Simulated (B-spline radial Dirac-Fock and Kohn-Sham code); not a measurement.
These are calculated numbers from an atomic code on a B-spline grid; the model is multi-electron Dirac-Fock with separately optimised hole states, Breit and Lamb-shift corrections added in first order. Free atoms and ions in their tabulated ground configurations, energies from the vacuum level.

Task: Order these levels by binding energy, lowest first.
A. As⁴⁺ 2p1/2
B. Pb³⁺ 4s
C. Eu²⁺ 3p1/2
D. Sm⁷⁺ 3s
E. Bk⁺ 4d5/2
F. Eu⁴⁺ 3d5/2

Result: E (913.8 eV), B (937.0 eV), F (1196.9 eV), A (1422.9 eV), C (1635.0 eV), D (1847.0 eV).
